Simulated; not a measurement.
Values are calculated unless marked as measured or tabulated.
Kinetic energies: the exact non-interacting value of the Kohn-Sham orbitals and orbital-free approximations, in hartree. Species: Sn4+ [Kr] 4d10; Og [Rn] 5f14 6d10 7s2 7p6; Mt4+ [Rn] 5f14 6d5; Li [He] 2s1. Level of theory: non-relativistic Kohn-Sham, PBE, spin-polarised, spherical densities, point nucleus (a radial shooting solver on a logarithmic mesh with Libxc functionals). Every spin shell is full or empty, so the densities are truly spherical. Functionals are evaluated on that one density, not self-consistently.

| functional | Sn4+ | Og | Mt4+ | Li |
|---|---|---|---|---|
| exact | 6019.26 | 46322.7 | 38379.8 | 7.41580 |
| Thomas-Fermi | 5700.9 | 44434 | 36781 | 6.6549 |
| von Weizsacker | 2503.3 | 14386 | 12240 | 7.2146 |
| TF + vW | 8204.3 | 58819 | 49022 | 13.870 |
| TF + vW/9 | 5979.1 | 46032 | 38141 | 7.4565 |
| TF + vW/5 | 6201.6 | 47311 | 39229 | 8.0978 |
| LC94 | 6023.8 | 46336 | 38397 | 7.4402 |
| revAPBEK | 6037.8 | 46392 | 38446 | 7.5006 |
| Perdew 92 | 5979.6 | 46035 | 38144 | 7.4581 |
| Thakkar | 5985.3 | 45910 | 38053 | 7.4599 |
| Pearson | 5964.2 | 45979 | 38095 | 7.1127 |
| LKT | 7176.3 | 52693 | 43823 | 11.689 |
| PG1 | 6928.7 | 51268 | 42611 | 11.132 |
| DePristo-Kress | 6014.1 | 46223 | 38305 | 7.3954 |
| Ernzerhof | 5996.0 | 46111 | 38210 | 7.6647 |

Time and hardware: 4 timed runs behind this took 0.1 to 0.4 s of wall time each, on one thread (processor not recorded).
